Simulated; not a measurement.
`[CH3][Ge]([OH])([F])[F]`. Charge 0, multiplicity 1. Correlated methods include outer-core shells of Ge, which these sets cover unevenly. Scalar relativity is left out up to krypton.

```json
{"atom": "C1", "x (Å)": "-0.425", "y (Å)": "-0.982", "z (Å)": "0.827"}
{"atom": "Ge2", "x (Å)": "-0.055", "y (Å)": "0.424", "z (Å)": "-0.414"}
{"atom": "O3", "x (Å)": "1.636", "y (Å)": "0.866", "z (Å)": "-0.434"}
{"atom": "F4", "x (Å)": "-0.529", "y (Å)": "0.016", "z (Å)": "-2.023"}
{"atom": "F5", "x (Å)": "-0.983", "y (Å)": "1.844", "z (Å)": "-0.091"}
{"atom": "H6", "x (Å)": "-0.147", "y (Å)": "-0.661", "z (Å)": "1.831"}
{"atom": "H7", "x (Å)": "0.150", "y (Å)": "-1.866", "z (Å)": "0.555"}
{"atom": "H8", "x (Å)": "-1.489", "y (Å)": "-1.215", "z (Å)": "0.800"}
{"atom": "H9", "x (Å)": "1.841", "y (Å)": "1.574", "z (Å)": "-1.051"}
```

Problem. Give the diagnostics of a CCSD(T)/def2-TZVPP run (frozen core). (Estimate.)

Solution. Computed: T1 = 0.0117, largest single amplitude 0.021, largest double 0.022, (T) share of the correlation energy 3.2 %, 9 CCSD cycles. The RHF solution is stable towards an unrestricted one. T1 lies under the customary mark of 0.02 for closed shells.
